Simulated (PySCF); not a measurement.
Match the calculated data to a structure.

All candidates are C7H13OP.

| technique | computed result |
| --- | --- |
| 1H NMR | chemical shifts (computed TMS as zero) by class: 8.02 (1 H), 3.88 (3 H), 2.67 (1 H), 2.04 (2 H), 1.80 (2 H), 1.69 (2 H), 1.24 (2 H) ppm [GIAO PBE0/pcSseg-1] |
| Rotational structure | rotational constants A, B, C: 2.480, 0.791, 0.660 GHz [GFN2-xTB] |
| NMR, other nuclei | isotropic shieldings of nuclei other than C and H, by class: 184 (1 O), 159 (1 P) ppm [GIAO PBE0/pcSseg-1] |
| Dipole | 2.73 D [PBE0/pcSseg-1] |
| 13C NMR | chemical shifts (computed TMS as zero) by class: 204.0 (1 C), 61.3 (1 C), 39.9 (1 C), 35.3 (2 C), 26.8 (2 C) ppm [GIAO PBE0/pcSseg-1] |

Electronic properties: PySCF, gas phase, density fitting. Levels stand in brackets. One conformer (not necessarily the lowest) at the GFN2-xTB geometry, without solvent, vibrations or thermal averaging. GFN2-xTB frequencies show an imaginary mode (37i cm⁻¹), so this geometry is no minimum at that level. NMR classes are plain means over equivalent atoms (diastereotopic ones count apart unless rotation or inversion swaps them), as if these changed places fast.

Task: Which candidate is it?
A. `C=C[P@](=O)(CC)C(=C)C`
B. `CO/C=P\C1CCCC1`
C. `C#C[P@@](C)(=O)C(C)(C)C`
D. `C=C/P=C(/OC)C(C)C`
E. `CC#C[P@@](C)(=O)C(C)C`

Result: B. It is `CO/C=P\C1CCCC1`. Numbering: `[CH3:1][O:2]/[CH:3]=[P:4]\[CH:5]1[CH2:6][CH2:7][CH2:8][CH2:9]1`. 7 carbons fall into 5 classes; from least to most shielded: carbon bonded to O, P and H [C3] (204.0 ppm), methoxy carbon [C1] (61.3 ppm), ring sp3 carbon bound to phosphorus [C5] (39.9 ppm), ring CH2 carbon [C6/C9] (35.3 ppm, 2 C), ring CH2 carbon [C7/C8] (26.8 ppm, 2 C). Hydrogen classes from least to most shielded: 1 H on a carbon bonded to O, P and H, C3 (8.02 ppm), 3 H on a methoxy carbon, C1 (3.88 ppm), 1 H on an sp3 carbon bound to phosphorus, C5 (2.67 ppm), 2 H on 2 ring CH2 carbons, C6/C9 (2.04 ppm), 2 H on 2 ring CH2 carbons, C7/C8 (1.80 ppm), 2 H on 2 ring CH2 carbons, C7/C8 (1.69 ppm), 2 H on 2 ring CH2 carbons, C6/C9 (1.24 ppm). The other shieldings belong to: 184 ppm, ether oxygen [O2]; 159 ppm, phosphorus bonded to 2 C [P4]. The optimised geometry has point group C1 and is an asymmetric top.

The others, at the same levels:
- `C=C/P=C(/OC)C(C)C` fails: it has 6 carbon classes against 5; its computed 13C shifts are 235.2 (1 C), 147.3 (1 C), 134.3 (1 C), 59.4 (1 C), 38.5 (1 C), 23.7 (2 C) ppm, 1H shifts are 7.40 (1 H), 6.23 (1 H), 6.12 (1 H), 4.04 (3 H), 3.69 (1 H), 1.23 (6 H) ppm and rotational constant A is 1.726 GHz (against 2.480 GHz).
- `CC#C[P@@](C)(=O)C(C)C` fails: it has 7 carbon classes against 5; its computed 13C shifts are 106.0 (1 C), 83.7 (1 C), 37.4 (1 C), 20.7 (1 C), 17.2 (1 C), 15.2 (1 C), 5.2 (1 C) ppm, 1H shifts are 2.10 (3 H), 1.42 (3 H), 1.40 (1 H), 1.38 (3 H), 1.17 (3 H) ppm and rotational constant A is 1.999 GHz (against 2.480 GHz).
- `C=C[P@](=O)(CC)C(=C)C` fails: it has 7 carbon classes against 5; its computed 13C shifts are 156.3 (1 C), 143.8 (1 C), 140.3 (1 C), 125.8 (1 C), 31.0 (1 C), 24.6 (1 C), 6.9 (1 C) ppm, 1H shifts are 6.75 (1 H), 6.47 (1 H), 6.35 (1 H), 5.97 (1 H), 5.31 (1 H), 2.21 (3 H), 1.66 (1 H), 1.49 (1 H), 1.28 (3 H) ppm and rotational constant A is 1.502 GHz (against 2.480 GHz).
- `C#C[P@@](C)(=O)C(C)(C)C` fails: its computed 13C shifts are 97.8 (1 C), 85.7 (1 C), 37.7 (1 C), 24.3 (3 C), 17.1 (1 C) ppm, 1H shifts are 2.29 (1 H), 1.48 (3 H), 1.22 (9 H) ppm and rotational constant A is 1.708 GHz (against 2.480 GHz).

Each candidate is one conformer, not necessarily the lowest. Dipoles, sizes and rotational constants follow the conformer. The torsions of the flexible species, by atom-mapped SMILES:
- `[CH2:1]=[CH:2]/[P:3]=[C:4](/[O:5][CH3:6])[CH:7]([CH3:8])[CH3:9]`: C1–C2–P3–C4 180°, P3–C4–O5–C6 0°, P3–C4–C7–C8 119°
- `[CH3:1][C:2]#[C:3][P@@:4]([CH3:5])(=[O:6])[CH:7]([CH3:8])[CH3:9]`: C3–P4–C7–C8 -69°
- `[CH2:1]=[CH:2][P@:3](=[O:4])([CH2:5][CH3:6])[C:7](=[CH2:8])[CH3:9]`: C1–C2–P3–O4 0°, C2–P3–C5–C6 -177°, C2–P3–C7–C8 58°
- `[CH:1]#[C:2][P@@:3]([CH3:4])(=[O:5])[C:6]([CH3:7])([CH3:8])[CH3:9]`: C2–P3–C6–C7 55°

The conformers of `CO/C=P\C1CCCC1` aren't listed.

Cost: 5 timed runs behind this (PBE0/pcSseg-1 NMR shielding; inputs of 22 atoms) took 39 s to 2.3 min of wall time each (median 49 s), on one thread of Arm Neoverse V2 or Intel Xeon at 2.5 GHz (where recorded). Some hosts were shared with other jobs, which can slow a run.
